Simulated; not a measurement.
Someone proposes this structure and relaxes it. [HfO]+, multiplicity 2.

```xyz
2

Hf    -0.0446    -0.0311    -1.0685
O      0.0446     0.0311     1.0685
```
Charge +1, spin multiplicity 2.

Calculation: r2SCAN/def2-TZVP with def2 ECPs, unrestricted.

After 5 energy evaluations the energy has fallen by 63.4 kcal/mol and the intended bonds are there. The end point (C∞v): minimum.

Final geometry:
```xyz
2

Hf    -0.0355    -0.0247    -0.8499
O      0.0355     0.0247     0.8499
```

No other multiplicity that converged ends lower. At the end point <S²> = 0.75. Spin–orbit coupling is left out, which matters for heavy atoms. Bonds are judged by distance (1.2 times the sum of covalent radii, 1.32 for bridging hydrogen, 1.5 where pieces are held stiffly; atoms across a flat four-ring of two O, N, S or halogen bridges, and doubly bridged s-block atoms, are not joined).
